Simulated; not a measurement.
Program: an electronic-structure code.

Input:

```yaml
crystal:
  periodic: [false, false, false]
  atoms:
    - { symbol: Ge, position_ang: [-0.200073, 0.33139, -0.098769] }
    - { symbol: O, position_ang: [-0.076108, -0.028053, 1.652779] }
    - { symbol: H, position_ang: [-0.920291, -0.014988, 2.1191] }
    - { symbol: H, position_ang: [1.241925, 0.538381, -0.553435] }
    - { symbol: H, position_ang: [-1.036852, 1.610596, -0.27657] }
    - { symbol: H, position_ang: [-0.874061, -0.840109, -0.828945] }
    - { symbol: S, position_ang: [1.778447, -2.822639, 1.385872] }
    - { symbol: H, position_ang: [0.662369, -3.568475, 1.267003] }
    - { symbol: H, position_ang: [1.085645, -1.733904, 1.798864] }
basis:
  gaussian: { orbitals: def2-SVP }
hamiltonian:
  xc: cam_b3lyp
neb:
  order_check: false
  images: 0
  f_tol: 0.05
  max_iterations: 8
  climbing: false
  final_atoms:
    - { symbol: Ge, position_ang: [0.46955531, -0.28622106, -0.52904625] }
    - { symbol: O, position_ang: [-0.43775295, -1.12914826, 2.58551919] }
    - { symbol: H, position_ang: [-1.3545643, -1.08469199, 2.28504765] }
    - { symbol: H, position_ang: [0.92868681, 0.04850906, -1.95404921] }
    - { symbol: H, position_ang: [0.7851042, 0.90166857, 0.39655541] }
    - { symbol: H, position_ang: [-1.05097655, -0.52073799, -0.52836129] }
    - { symbol: S, position_ang: [1.57344169, -2.11109704, 0.07708078] }
    - { symbol: H, position_ang: [0.9699833, -2.1222034, 1.2879057] }
    - { symbol: H, position_ang: [-0.22247651, -0.2238789, 2.84524701] }
  initial_path:
    images:
      - { positions_ang: [[-0.200073, 0.33139, -0.098769], [-0.076108, -0.028053, 1.652779], [-0.920291, -0.014988, 2.1191], [1.241925, 0.538381, -0.553435], [-1.036852, 1.610596, -0.27657], [-0.874061, -0.840109, -0.828945], [1.778447, -2.822639, 1.385872], [0.662369, -3.568475, 1.267003], [1.085645, -1.733904, 1.798864]] }
      - { positions_ang: [[-0.10182576, 0.16859744, -0.04596214], [-0.04006364, -0.02115085, 1.88976441], [-0.9162105, -0.15924243, 2.29001996], [1.35001722, 0.27829143, -0.5311961], [-0.88840934, 1.44112874, -0.38706346], [-0.80050869, -1.04895046, -0.67521349], [1.55798907, -2.41924049, 1.08900373], [0.61043329, -3.37023861, 0.96541718], [0.88957935, -1.39699578, 1.8711289]] }
      - { positions_ang: [[-0.00357852, 0.00580488, 0.00684472], [-0.00401927, -0.0142487, 2.12674983], [-0.91213, -0.30349687, 2.46093992], [1.45810944, 0.01820186, -0.50895721], [-0.73996668, 1.27166148, -0.49755692], [-0.72695638, -1.25779192, -0.52148198], [1.33753113, -2.01584197, 0.79213546], [0.55849758, -3.17200222, 0.66383136], [0.69351369, -1.06008755, 1.94339381]] }
      - { positions_ang: [[0.2329884, -0.14020809, -0.26110076], [-0.22088611, -0.57169848, 2.35613451], [-1.13334715, -0.69409443, 2.37299378], [1.19339812, 0.03335546, -1.23150321], [0.02256876, 1.08666503, -0.05050076], [-0.88896646, -0.88926495, -0.52492163], [1.45548641, -2.0634695, 0.43460812], [0.76424044, -2.64710281, 0.97586853], [0.23551859, -0.64198323, 2.39432041]] }
      - { positions_ang: [[0.46955531, -0.28622106, -0.52904625], [-0.43775295, -1.12914826, 2.58551919], [-1.3545643, -1.08469199, 2.28504765], [0.92868681, 0.04850906, -1.95404921], [0.7851042, 0.90166857, 0.39655541], [-1.05097655, -0.52073799, -0.52836129], [1.57344169, -2.11109704, 0.07708078], [0.9699833, -2.1222034, 1.2879057], [-0.22247651, -0.2238789, 2.84524701]] }
```

Command:

```bash
$ dft run input.yaml --threads 4 --pin off --max-ram 5120MiB --backend cpu --events-out ev --progress --plain --runs-dir out
```

**Question.** Does this input run?

**Answer.** The program refused the input.

```
Error: 2 input errors — fix all and re-run
  1. invalid value for `neb.images`: must be ≥ 1; got 0
  2. invalid value for `neb.initial_path`: its number of entries is 5 where neb.images is 0 — a listed band holds both endpoints and every movable image in path order, neb.images + 2 = 2 entries, and is never re-spaced: set neb.images to 3, or list 2 entries
```

The CAM-B3LYP/def2-SVP path search behind this (9 atoms in its input) lasted 0.03 s of wall time on 4 threads of Arm Neoverse V1. The host was shared, so the time is rough. The program was a development build.
